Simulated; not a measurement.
Reactions of CH7BSi, SMILES `BC[SiH3]`.

Calculated with an electronic-structure code (gas phase, PBE0-D4/def2-TZVP geometries, no zero-point term in ΔE). CCSD(T)/CBS is the MP2 limit (def2-TZVPP, def2-QZVPP) plus CCSD(T) − MP2 in def2-TZVPP, frozen cores. This one scheme is used for every species. DFT in def2-TZVPP. For As, Ga, Ge, Sc outer-core shells are correlated without core-valence functions, which leaves a few kJ/mol of doubt a bond. Scalar relativity is left out up to krypton. One conformer a species, not always the lowest. Close contacts that the SMILES don't draw, and that count in the energies: Cl···B 2.32 Å in `CB([SiH3])CCl`.

```csv
reaction,PBE-D4 (kJ/mol),ωB97M-V (kJ/mol),r2SCAN-D4 (kJ/mol),B2PLYP (kJ/mol)
`BC[SiH3]` + `[OH][Ga]([F])[F]` → `[BH2][Ga]([OH])[F]` + `FC[SiH3]`,193,201,207,205
`BC[SiH3]` + `O=CCOCO` → `BCOCO` + `O=CC[SiH3]`,22,22,24,21
`BC[SiH3]` + `CC(C)O[SiH](F)Cl` → `CC(C)O[SiH3]` + `BC[SiH](F)Cl`,28,27,28,26
`BC[SiH3]` + `C[O][GeH2][AlH2]` → `[BH2][GeH2][O]C` + `[AlH2][CH2][SiH3]`,49,39,43,40
`BC[SiH3]` + `NC([SiH3])[AsH2]` → `[SiH3]CB[AsH2]` + `NC[SiH3]`,-55,-49,-56,-52
`BC[SiH3]` + `O[SiH2][SiH](O)S` → `BC[SiH2]O` + `O[SiH2][SiH2]S`,6,5,5,6
`BC[SiH3]` + `[NH2][Sc]([OH])[OH]` → `[NH2][Sc]([OH])[O][SiH3]` + `BC`,-84,-96,-97,-104
`BC[SiH3]` + `C=C=C=O` → `O=C=C=C[SiH3]` + `BC`,14,15,14,12
`BC[SiH3]` + `CB([SiH3])CCl` → `CB([SiH3])[SiH3]` + `BCCCl`,75,81,80,77
`BC[SiH3]` + `N[SiH](F)F` → `BN[SiH](F)F` + `C[SiH3]`,-113,-115,-114,-119
```

**Question.** Give the CCSD(T)/CBS values in the same order. (Estimate.)

**Answer.** Computed: 202, 22, 27, 37, -51, 4, -100, 14, 77, -115 kJ/mol.

Largest T1 diagnostic: 0.018, for `C=C=C=O`.

Wall times of runs on species here (5 to 15 atoms): PBE-D4/def2-TZVPP single point (30 runs), 0.75 to 5.5 s each on 2 to 4 threads, plus one NVIDIA H100 GPU for 3 of the runs; PBE0-D4/def2-TZVP vibrational analysis (22 runs), 18 s to 4.1 min each on 2 to 4 threads, plus one NVIDIA H100 GPU for 2 of the runs. They ran on various AMD EPYC, Arm Neoverse and Intel Xeon processors (where recorded). Some hosts and some GPUs were shared with other jobs. The program was a development build.
